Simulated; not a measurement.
Calculated with an electronic-structure code (gas phase, PBE0-D4/def2-TZVP geometries, no zero-point term in ΔE). CCSD(T)/CBS is the MP2 limit (def2-TZVPP, def2-QZVPP) plus CCSD(T) − MP2 in def2-TZVPP, frozen cores. Double bonds are as drawn, so ΔE can hold a change between cis and trans. Functionals use def2-TZVPP. One conformer a species, not always the lowest.

Consider the formal exchange of groups at the Si–N bond: `N/C=N/[SiH3]` + `CC([SiH3])(Cl)Cl` → `[SiH3]C([SiH3])(Cl)Cl` + `C/N=C\N`.

Task: Is it downhill or uphill in electronic energy at CCSD(T)/CBS, and by how much? (An estimate is asked.)

Result: the program gave: Uphill: ΔE = +97.7 kJ/mol.

Task: What do these levels give: B2PLYP, PBE0, CCSD/def2-TZVPP, HF/def2-QZVPP, MP2/CBS(def2), CCSD/CBS(def2)? (Best estimate.)

Result: the program gave: B2PLYP 103.3, PBE0 98.5, CCSD/def2-TZVPP 99.4, HF/def2-QZVPP 115.9, MP2/CBS(def2) 103.1, CCSD/CBS(def2) 99.9 kJ/mol.

Largest T1 diagnostic among the species: 0.014.

From PBE to PBE0 (25 % exact exchange), in def2-TZVPP and without D4, ΔE moves by +4.5 kJ/mol. The D4 term adds −4.4 kJ/mol with B3LYP and −2.3 kJ/mol with PBE0; it sums over pairs of atoms, weighted by their polarisabilities, and B3LYP, whose exchange is more repulsive, gets the larger term.

B3LYP here is the variant with VWN-RPA as its local correlation; programs differ in this.

Wall-clock times of runs on species here (10 to 11 atoms): PBE0-D4/def2-TZVPP single point (4 runs), 1.9 to 5.5 s each; CCSD(T)/def2-TZVPP single point (4 runs), 29 s to 4 min each. They ran on 2 to 4 threads of Arm Neoverse V1 or Intel Xeon 6975P-C. The hosts were shared, so the times are rough. The program was a development build.
